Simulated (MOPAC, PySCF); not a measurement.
[Zn(OCH3)(NH2)], neutral singlet in the gas phase. 

Cartesian coordinates (Å):
```xyz
9

Zn    -0.1921    -0.2750     0.3822
O      0.1987     0.9972     1.5709
C     -0.0647     2.3645     1.3835
H      0.4453     2.8094     0.4902
H      0.3057     2.9318     2.2703
H     -1.1542     2.6081     1.2862
N     -0.4552    -1.8181    -0.5628
H      0.0219    -1.8121    -1.4766
H     -1.4498    -1.9875    -0.7748
```
Charge 0, spin multiplicity 1.

All levels are single points at this geometry (BP86-D3(BJ)/def2-SVP); Pople sets use spherical d functions. Orbital energies aren't observables, and empty levels follow the basis.

AM1 in MOPAC gives HOMO (eV) = -9.89.

### Question
Estimate the HOMO (eV) from each of these levels: PBE-D3(BJ)/def2-TZVP in PySCF; TPSSh-D3(BJ)/def2-TZVP in PySCF; B3LYP/3-21G in PySCF; B3LYP/LANL2DZ in PySCF; HF/6-31G* (LANL2DZ on Zn) in PySCF.

### Answer

```csv
level,HOMO (eV)
PBE-D3(BJ)/def2-TZVP in PySCF,-5.80
TPSSh-D3(BJ)/def2-TZVP in PySCF,-6.44
B3LYP/3-21G in PySCF,-6.20
B3LYP/LANL2DZ in PySCF,-6.50
HF/6-31G* (LANL2DZ on Zn) in PySCF,-10.32
```
